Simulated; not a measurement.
Species: At2+. Configuration: [Hg] 6p3.

Method: Dirac Kohn-Sham, PBE, spin-unpolarised, spherical densities, point nucleus; open shells are shared between the two j in proportion to 2j + 1; computed with a radial shooting solver on a logarithmic mesh with Libxc functionals.

Energy parts (eV):
total: -623863.19
kinetic: 736905.17
electron-nucleus: -1586215.77
Hartree: 236743.13
exchange-correlation: -11295.72

Orbitals (lengths in bohr, moments of r in powers of bohr; <r^-3> diverges for s and p1/2; r(max) is where P^2 peaks):
orbital  occ.  eigenvalue (eV)    r(max)  <r^-3>   <1/r>      <r^2>
1s1/2       2        -95777.74  0.009289       -   107.4  0.0003248
2s1/2       2        -17362.05   0.05453       -   26.72   0.004850
2p1/2       2        -16693.64   0.03964       -   26.64   0.003395
2p3/2       4        -14092.85   0.04771   26570   20.80   0.004571
3s1/2       2        -4249.834    0.1535       -   9.780    0.03139
3p1/2       2        -3947.908    0.1428       -   9.682    0.02843
3p3/2       4        -3361.584    0.1590    6370   8.149    0.03470
3d3/2       4        -2871.700    0.1231    1123   8.051    0.02633
3d5/2       6        -2748.459    0.1275   901.4   7.719    0.02801
4s1/2       2        -1015.483    0.3439       -   4.167     0.1489
4p1/2       2        -883.1361    0.3409       -   4.054     0.1503
4p3/2       4        -736.7151    0.3733    1601   3.526     0.1803
4d3/2       4        -522.6887    0.3632   258.9   3.334     0.1847
4d5/2       6        -495.3953    0.3729   202.8   3.218     0.1948
4f5/2       6        -216.5277    0.3254   46.53   2.906     0.2044
4f7/2       8        -210.0336    0.3298   43.93   2.861     0.2102
5s1/2       2        -204.9443    0.7370       -   1.771     0.6972
5p1/2       2        -157.7147    0.7676       -   1.652     0.7839
5p3/2       4        -127.8877    0.8421   322.6   1.458     0.9526
5d3/2       4         -60.8012    0.9496   38.20   1.200      1.382
5d5/2       6         -56.8634    0.9773   29.31   1.157      1.475
6s1/2       2         -37.1135     1.694       -  0.6889      3.986
6p1/2       1         -25.8274     1.916       -  0.5888      5.354
6p3/2       2         -22.0496     2.136   40.09  0.5217      6.632

The highest occupied level is 6p3/2 at -22.050 eV. The density falls to 0.001 e/bohr^3 at r = 4.04 bohr. Summed over all electrons, <r^2> = 54.44 bohr^2, which gives a Langevin (diamagnetic) susceptibility term of -43.1 x 10^-6 cm^3/mol. For comparison, the ionisation energy in NIST's Atomic Spectra Database is 26.58 eV (semi-empirical). In exact Kohn-Sham theory the highest level is minus the ionisation energy, but local and semilocal functionals leave it too shallow, through self-interaction and a potential that decays too fast; potentials with the right tail come closer.

Beside tabulated values, note that spin-unpolarised runs miss the spin-polarisation part of the exchange energy of open shells.

The calculation behind this took 0.26 s of wall time on one thread (processor not recorded).
